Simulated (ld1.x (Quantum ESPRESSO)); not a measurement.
## Configuration tests for Nd (Z = 60) (TM)

ld1.x (Quantum ESPRESSO) 7.5 input, shortened:

```
&input
   title='Nd', zed=60., rel=1, dft='PBESOL', iswitch=3,
   config='[Xe] 4f3 5d2 6s1 6p0'
 /
 &inputp
   pseudotype=2, tm=.true., lloc=0,
   nlcc=.true., new_core_ps=.true., rcore=1.00
 /
3
5P  2  1   6.00   0.00  1.90  1.90  0.0
5D  3  2   2.00   0.00  2.35  2.35  0.0
5S  1  0   2.00   0.00  1.50  1.50  0.0
 &test
   configts(1)='5s2 5p6 5d2 6s1 6p0'
 /
```

Occupied shells without a wave of their own: 6s. They enter only through the test configuration that unscreens the potential, and ld1.x also counts them in the model core charge.

Energies are relative to the spin-unpolarised reference configuration 5s2 5p6 5d2 6s1 6p0; without spin polarisation the order of configurations can differ from experiment.

ld1.x takes every shell without a wave as core, so the model core holds the 6s electrons as well and exchange and correlation see them twice. This cancels in the reference configuration, but the file is broken for other ones, and its errors say nothing about a proper core correction.

| valence configuration | charge | ΔE all-electron (eV) | error AE − PS (meV) |
| --- | --- | --- | --- |
| 5s2 5p6 5d1 6s2 6p0 | 0 | -1.160 | +32 |
| 5s2 5p6 5d1 6s1 6p0 | +1 | 5.136 | -62 |
| 5s2 5p6 5d1 6s0 6p0 | +2 | 16.522 | -470 |
| 5s2 5p6 5d0 6s0 6p0 | +3 | 35.979 | -817 |
| 5s2 5p6 5d0 6s2 6p0 | +1 | 5.214 | +13 |
| 5s2 5p5 5d1 6s2 6p0 | +1 | 28.306 | -79 |
| 5s2 5p6 5d1 6s1.5 6p0 | +0.5 | 1.376 | +15 |

Levels in the configuration 5s2 5p6 5d1 6s1.5 6p0:

| level | all-electron (eV) | pseudo (eV) |
| --- | --- | --- |
| 5s | -46.628 | -46.678 |
| 5p | -27.578 | -27.625 |
| 5d | -5.659 | -5.695 |
| 6s | -6.276 | -6.362 |

Time and hardware: the calculation behind this took 2 s (wall time) on one thread (processor not recorded).
